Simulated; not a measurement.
Calculation: B3LYP-D3(BJ)/def2-SVPD // PBE0-D3(BJ)/def2-SVP run with an electronic-structure code. Gas-phase values, no solvent. B3LYP has the VWN-RPA correlation part, as in Gaussian.

Reference species: B36 (hexagon with a central hole) (neutral, multiplicity 1).

The LUMO comes out as -3.95 eV and the vertical electron affinity (Delta-SCF) is 2.84 eV. The HOMO–LUMO gap comes out as 1.93 eV.

Changed species: B24 double ring.

### Question
What does the change do to the LUMO, vertical electron affinity (Delta-SCF) and HOMO–LUMO gap?

### Answer
the LUMO falls by 0.05 eV, to -4.00 eV; the vertical electron affinity (Delta-SCF) falls by 0.15 eV, to 2.69 eV; the HOMO–LUMO gap is nearly the same.
